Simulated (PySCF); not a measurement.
In(H)(Cl)2(NH3) (Cl2H4InN), SMILES N.[InH]([Cl])[Cl] (of its parts, which are bonded in the computed structure), neutral, multiplicity 1.

Coordinates come from a B3LYP-D3(BJ)/def2-SVP optimisation. The structure was generated by enumeration; whether it is a known compound was not checked. The def2 effective core potentials stand for the cores of In; spin–orbit coupling is left out.

These are PBE/def2-TZVP (PySCF) values and carry that method's errors.

Isolated molecule, no solvent.

```
Item                                                                                                              Value
---------------------------------------------------------------------------------------------  ------------------------
total energy                                                                                        -1167.42759 hartree
point group                                                                                                          Cs
highest occupied level                                                                                         -6.84 eV
lowest empty level                                                                                             -1.83 eV
orbital gap                                                                                                     5.01 eV
dipole moment                                                                                                 1.184 e·Å
quadrupole, principal values (traceless, Buckingham form, about the centre of nuclear charge)  -15.28, -3.47, 18.75 D·Å
mean static polarisability                                                                        74.2 bohr³ (10.99 Å³)
polarisability, principal values                                                                 66.7, 72.3, 83.6 bohr³
```
